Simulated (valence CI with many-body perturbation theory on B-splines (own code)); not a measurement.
The numbers below are computed, except where a source is named.
# Mc41+: magnetic and hyperfine properties of the levels

Method: relativistic CI+MBPT: six valence electrons over a frozen Dirac-Fock core [Xe] 4f14, radial functions for each j: 7 s, 7 p, 8 d, 6 f, 4 g, 1 h, with the one-electron correlation potential Σ1 (screened to all orders), the two-electron term Σ2, the three-electron term Σ3, Breit, model QED; selected single and double excitations, second order for the rest, scaled by the run's own slope (own B-spline code, finite nucleus).

The last digits are not significant, and no measured levels were compared; by estimate large intervals hold to a few tenths of a per cent, small ones and those within an open d or f shell to about a per cent. Among the levels kept, up to 560 cm⁻¹ of a level comes from second order outside the variational space, and about a tenth of that is noise between levels of different J, which matters for small intervals. The list stops below the first excitations out of the core. Only levels of the ground parity were solved; by the run's estimate the other parity begins above the list, which can be wrong where configurations are misplaced. The start configuration was taken from a lighter ion of the sequence.

A/g_I is the dipole constant over the nuclear g factor μ/I (μ in nuclear magnetons, uniformly magnetised nucleus), B/Q the quadrupole constant per barn. Both hold the static response of the core; the bare values leave it out. Large factors of s and p1/2 electrons are usually good to 5 to 10 %; those of open d and f shells near neutrality can be off by tens of per cent, and small factors of p3/2, d and f electrons come from cancelling terms and can be off by a factor of two or in sign, in half-filled shells by more. B is blank for J = 1/2, where it vanishes, and for nearly pure S terms. Energies count from the lowest level. Levels with J = 0 are left out.

Levels are named by their leading jj configuration (3d3/2^4 stands for four electrons in 3d with j = 3/2), which in mixed levels can hold well under half, so a name can repeat and another be missing. Letters in brackets count levels of one name in rising energy.

| Level | E (eV) | g | A/g_I (MHz) | A/g_I bare | B/Q (MHz/b) | B/Q bare |
| --- | --- | --- | --- | --- | --- | --- |
| (5d3/2^4 5d5/2^2) J=4 | 0.00 | 1.219 | 10100 | 14700 | 29500 | 26200 |
| (5d3/2^4 5d5/2^2) J=2 | 2.49 | 1.232 | 9600 | 14600 | -19400 | -17100 |
| (5d3/2^3 5d5/2^3) J=3 [a] | 43.26 | 1.320 | 2780 | 8220 | -4060 | -4250 |
| (5d3/2^3 5d5/2^3) J=4 [a] | 43.57 | 1.192 | 11100 | 15100 | 32500 | 30300 |
| (5d3/2^3 5d5/2^3) J=1 [a] | 44.86 | 1.217 | 11300 | 16500 | -9300 | -7760 |
| (5d3/2^3 5d5/2^3) J=5 | 46.50 | 1.133 | 15600 | 19200 | 19400 | 18200 |
| (5d3/2^3 5d5/2^3) J=6 | 46.84 | 1.101 | 18400 | 21900 | -38300 | -35800 |
| (5d3/2^3 5d5/2^3) J=2 [a] | 48.59 | 1.010 | 24200 | 26700 | -20500 | -17900 |
| (5d3/2^3 5d5/2^3) J=3 [b] | 49.19 | 1.071 | 20500 | 23700 | -1220 | -2190 |
| (5d3/2^3 5d5/2^3) J=1 [b] | 53.40 | 1.289 | 2570 | 6470 | 22200 | 19800 |
| (5d3/2^3 5d5/2^3) J=4 [b] | 54.01 | 1.056 | 21600 | 24700 | -34300 | -32000 |
| (5d3/2^3 5d5/2^3) J=2 [b] | 54.13 | 1.124 | 16300 | 20000 | 46300 | 42100 |
| (5d3/2^3 5d5/2^3) J=3 [c] | 54.16 | 1.061 | 21200 | 24500 | -36300 | -32400 |
| (5d3/2^2 5d5/2^4) J=2 [a] | 88.51 | 1.425 | -5730 | 162 | -11600 | -10500 |
| (5d3/2^2 5d5/2^4) J=4 [a] | 90.75 | 1.112 | 17000 | 20300 | 12900 | 12900 |
| (5d3/2^2 5d5/2^4) J=3 [a] | 91.28 | 1.205 | 10200 | 14200 | -8550 | -7670 |
| (5d3/2^2 5d5/2^4) J=5 | 92.40 | 1.091 | 19000 | 22500 | -22100 | -19600 |
| (5d3/2^2 5d5/2^4) J=6 | 93.80 | 1.057 | 21400 | 24400 | -30200 | -26800 |
| (5d3/2^2 5d5/2^4) J=1 | 94.32 | 0.982 | 26500 | 28900 | -8890 | -7990 |
| (5d3/2^2 5d5/2^4) J=3 [b] | 94.33 | 0.998 | 25400 | 27900 | -1340 | -1140 |
| (5d3/2^2 5d5/2^4) J=4 [b] | 95.74 | 1.043 | 22700 | 25900 | -497 | -1190 |
| (5d3/2^2 5d5/2^4) J=2 [b] | 95.94 | 1.053 | 21800 | 24900 | -22200 | -20500 |
| (5d3/2^2 5d5/2^4) J=2 [c] | 99.86 | 0.918 | 31300 | 33200 | 4820 | 4720 |
| (5d3/2^2 5d5/2^4) J=4 [c] | 101.48 | 1.160 | 13500 | 17300 | -38500 | -34900 |
| (5d3/2^2 5d5/2^4) J=2 [d] | 106.48 | 1.037 | 22600 | 25400 | 31200 | 28400 |
| (5d3/2 5d5/2^5) J=1 | 136.33 | 1.497 | -12000 | -6010 | -5990 | -5100 |

Cost: the calculation behind this needed 38 min of wall time on one thread of Intel Xeon at 2.3 GHz. The host was shared, so the time is rough.
